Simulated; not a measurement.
The numbers below are computed, except where a source is named.
How relativity changes the ionisation of the lawrencium ion Lr2+ ([Rn] 5f14 7s1) to Lr3+ ([Rn] 5f14). Spin-unpolarised spherical Kohn-Sham, BLYP, point nucleus unless stated (finite: rms radius 5.9465 fm), a radial shooting solver on a logarithmic mesh with Libxc functionals. A level marked "c x" has the speed of light scaled by that factor.

| level | E(Lr2+) (hartree) | E(Lr3+) (hartree) | IE (eV) | HOMO | <r> HOMO (bohr) |
|---|---|---|---|---|---|
| non-rel. | -33563.3129 | -33562.6361 | 18.418 | 7s | 3.520 |
| scalar-rel. | -37550.0167 | -37549.2044 | 22.102 | 7s | 2.983 |
| scalar-rel., finite nucleus | -37492.7321 | -37491.9220 | 22.044 | 7s | 2.990 |
| Dirac | -37786.3515 | -37785.5401 | 22.078 | 7s1/2 | 2.990 |
| Dirac, finite nucleus | -37727.2923 | -37726.4830 | 22.020 | 7s1/2 | 2.996 |
| Dirac, c x 2 | -34366.0122 | -34365.3125 | 19.040 | 7s1/2 | 3.414 |

NIST Atomic Spectra Database: 21.80 eV (theoretical). The relativistic part of the total energy of Lr2+ is -4164 hartree (Dirac, finite nucleus), 12 % of the non-relativistic value. Spin polarisation and multiplet splitting of open shells are left out at every level.

Beside tabulated values, note that relativity, absent from the non-relativistic runs, is large for the heavy elements, and spin-unpolarised runs miss the spin-polarisation part of the exchange energy of open shells, and scalar-relativistic runs lack spin-orbit coupling.

Timing: 12 timed runs behind this needed 0.14 to 0.23 s of wall time each (median 0.21 s), on one thread (processor not recorded).
